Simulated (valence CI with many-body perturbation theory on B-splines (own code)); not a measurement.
**Lv XIV: E2, M1 decay**

Level of theory: relativistic CI+MBPT: three valence electrons over a frozen Dirac-Fock core [Rn] 5f14, a basis of 9 s, 9 p, 10 d, 8 f, 5 g, 3 h, 1 i functions for each j, with the one-electron correlation potential Σ1 (screened to all orders), the two-electron term Σ2, the three-electron term Σ3, Breit, model QED; selected single and double excitations, second order for the rest (own B-spline code, finite nucleus).

No measured spectrum was set against this ion. As an estimate, terms of the open shell hold to 2 to 4 % of their energy, and close levels can change places. Core correlation moves these levels by up to 14000 cm⁻¹, and in measured spectra 5 to 20 % of such shifts remained as error; rates that hang on mixing are uncertain with them. The list stops below the first excitations out of the core. The start configuration was taken from a lighter ion of the sequence.

Lines 51 to 100 of 119 in falling wavelength, among levels below 47.553 eV, chosen from the decays that carry over 1 % of a level's rate. Wavelengths and rates use the calculated energies, so an error of 3000 cm⁻¹ moves a line at 1145 Å by 3.4 % and its rate by three times that or more. Electric multipoles are in the length gauge, E1 and E2 with the static RPA response of the core. S is in atomic units (e²a₀⁴ for E2 and M2, e²a₀⁶ for E3), for M1 in squared Bohr magnetons. Weak lines are less certain than strong ones. Lines between different terms over intervals too small for the method are left out, as are lines whose strength nearly cancels.

Levels are named by their leading jj configuration (3d3/2^4 stands for four electrons in 3d with j = 3/2), which in mixed levels can hold well under half, so a name can repeat and another be missing. Letters in brackets count levels of one name in rising energy.

```csv
λ vac (Å),Upper,Lower,Type,A (s⁻¹),S (a.u.)
1145,(6d3/2 6d5/2^2) J=5/2 [b],(6d3/2^2 6d5/2) J=5/2 [a],M1,1.69e+02,5.63e-02
1127,(6d3/2 6d5/2^2) J=7/2 [b],(6d3/2^2 6d5/2) J=5/2 [a],M1,1.64e+02,6.95e-02
1111,(6d3/2^2 6d5/2) J=5/2 [b],(6d3/2^3) J=3/2,M1,3.77e+02,1.15e-01
1111,(6d3/2^2 6d5/2) J=5/2 [b],(6d3/2^3) J=3/2,E2,3.34e+01,3.03e-01
1060,(6d5/2^3) J=5/2,(6d3/2 6d5/2^2) J=7/2 [a],M1,1.77e+03,4.68e-01
1028,(6d3/2 6d5/2^2) J=3/2 [b],(6d3/2^2 6d5/2) J=1/2,M1,8.02e+01,1.29e-02
1025,(6d3/2 6d5/2^2) J=3/2 [b],(6d3/2^2 6d5/2) J=7/2,E2,1.61e+02,6.47e-01
972.0,(6d3/2 6d5/2^2) J=3/2 [b],(6d3/2^2 6d5/2) J=3/2,M1,6.08e+02,8.27e-02
915.7,(6d3/2 6d5/2^2) J=3/2 [b],(6d3/2^2 6d5/2) J=5/2 [a],M1,1.07e+03,1.22e-01
712.6,(6d3/2 6d5/2^2) J=5/2 [b],(6d3/2^3) J=3/2,E2,1.00e+02,9.87e-02
585.8,(6d3/2 6d5/2 7s) J=7/2 [a],(6d3/2 6d5/2^2) J=11/2,E2,2.09e+03,1.03e+00
565.5,(6d3/2 6d5/2 7s) J=5/2 [a],(6d3/2 6d5/2^2) J=5/2 [a],E2,3.98e+03,1.23e+00
562.6,(6d3/2^2 7s) J=3/2,(6d3/2^2 6d5/2) J=1/2,E2,4.68e+03,9.43e-01
562.4,(6d3/2 6d5/2 7s) J=5/2 [b],(6d3/2 6d5/2^2) J=7/2 [b],E2,3.69e+03,1.11e+00
561.5,(6d3/2^2 7s) J=3/2,(6d3/2^2 6d5/2) J=7/2,E2,6.18e+03,1.23e+00
561.0,(6d3/2 6d5/2 7s) J=9/2,(6d3/2 6d5/2^2) J=7/2 [b],E2,2.40e+03,1.19e+00
557.9,(6d3/2 6d5/2 7s) J=5/2 [b],(6d3/2 6d5/2^2) J=5/2 [b],E2,2.47e+03,7.15e-01
554.6,(6d3/2 6d5/2 7s) J=5/2 [a],(6d3/2 6d5/2^2) J=1/2,E2,2.07e+03,5.81e-01
552.3,(6d3/2^2 7s) J=1/2,(6d3/2^2 6d5/2) J=5/2 [b],E2,2.76e+04,2.53e+00
550.5,(6d3/2 6d5/2 7s) J=7/2 [a],(6d3/2 6d5/2^2) J=9/2,E2,9.40e+03,3.39e+00
548.9,(6d3/2 6d5/2 7s) J=5/2 [a],(6d3/2 6d5/2^2) J=3/2 [a],E2,5.48e+03,1.46e+00
545.4,(6d3/2^2 7s) J=3/2,(6d3/2^2 6d5/2) J=3/2,E2,1.03e+04,1.78e+00
545.3,(6d3/2 6d5/2 7s) J=3/2 [a],(6d3/2 6d5/2^2) J=5/2 [a],E2,1.54e+04,2.65e+00
542.7,(6d3/2^2 7s) J=5/2,(6d3/2^2 6d5/2) J=9/2,E2,1.97e+04,4.98e+00
540.2,(6d3/2^2 7s) J=5/2,(6d3/2^2 6d5/2) J=7/2,E2,1.10e+04,2.72e+00
535.1,(6d3/2 6d5/2 7s) J=3/2 [a],(6d3/2 6d5/2^2) J=1/2,E2,2.62e+03,4.11e-01
534.7,(6d3/2 6d5/2 7s) J=9/2,(6d3/2 6d5/2^2) J=11/2,E2,1.66e+04,6.47e+00
534.7,(6d3/2 6d5/2 7s) J=7/2 [a],(6d3/2 6d5/2^2) J=7/2 [a],E2,7.69e+03,2.40e+00
529.8,(6d3/2 6d5/2 7s) J=3/2 [a],(6d3/2 6d5/2^2) J=3/2 [a],E2,2.84e+03,4.23e-01
527.2,(6d3/2^2 7s) J=3/2,(6d3/2^2 6d5/2) J=5/2 [a],E2,1.46e+04,2.12e+00
525.2,(6d3/2^2 7s) J=5/2,(6d3/2^2 6d5/2) J=3/2,E2,2.06e+03,4.41e-01
520.8,(6d3/2 6d5/2 7s) J=5/2 [a],(6d3/2 6d5/2^2) J=7/2 [a],E2,1.92e+04,3.94e+00
517.8,(6d3/2 6d5/2 7s) J=5/2 [b],(6d3/2 6d5/2^2) J=3/2 [a],E2,6.37e+03,1.27e+00
508.3,(6d3/2^2 7s) J=5/2,(6d3/2^2 6d5/2) J=5/2 [a],E2,7.82e+03,1.42e+00
506.2,(6d3/2 6d5/2 7s) J=5/2 [b],(6d3/2 6d5/2^2) J=9/2,E2,2.95e+04,5.25e+00
505.1,(6d3/2 6d5/2 7s) J=9/2,(6d3/2 6d5/2^2) J=9/2,E2,7.58e+03,2.22e+00
503.6,(6d3/2 6d5/2 7s) J=3/2 [a],(6d3/2 6d5/2^2) J=7/2 [a],E2,2.20e+03,2.54e-01
492.8,(6d3/2 6d5/2 7s) J=5/2 [b],(6d3/2 6d5/2^2) J=7/2 [a],E2,2.80e+03,4.36e-01
475.3,(6d3/2 6d5/2 7s) J=3/2 [b],(6d3/2 6d5/2^2) J=7/2 [a],E2,2.18e+04,1.89e+00
467.9,(6d3/2 6d5/2 7s) J=7/2 [a],(6d3/2^2 6d5/2) J=5/2 [b],E2,2.05e+03,3.29e-01
458.7,(6d3/2^2 7s) J=1/2,(6d3/2^2 6d5/2) J=5/2 [a],E2,1.41e+04,5.10e-01
457.3,(6d3/2 6d5/2 7s) J=5/2 [a],(6d3/2^2 6d5/2) J=5/2 [b],E2,1.25e+03,1.34e-01
443.9,(6d3/2 6d5/2 7s) J=3/2 [a],(6d3/2^2 6d5/2) J=5/2 [b],E2,9.03e+03,5.56e-01
435.5,(6d3/2 6d5/2 7s) J=5/2 [b],(6d3/2^2 6d5/2) J=5/2 [b],E2,1.07e+04,8.97e-01
434.7,(6d3/2 6d5/2 7s) J=9/2,(6d3/2^2 6d5/2) J=5/2 [b],E2,1.67e+04,2.31e+00
419.8,(6d3/2 6d5/2 7s) J=7/2 [a],(6d3/2^2 6d5/2) J=9/2,E2,5.55e+03,5.17e-01
418.3,(6d3/2 6d5/2 7s) J=7/2 [a],(6d3/2^2 6d5/2) J=7/2,E2,1.45e+04,1.33e+00
412.0,(6d3/2^2 7s) J=3/2,(6d3/2^3) J=3/2,E2,2.50e+04,1.06e+00
411.2,(6d3/2 6d5/2 7s) J=5/2 [a],(6d3/2^2 6d5/2) J=9/2,E2,4.00e+04,2.52e+00
410.4,(6d3/2 6d5/2 7s) J=5/2 [a],(6d3/2^2 6d5/2) J=1/2,E2,7.67e+03,4.78e-01
```

Time and hardware: the run behind this took 2.3 min on one thread of Arm Neoverse V1. The host was shared with other jobs, which can slow a run.
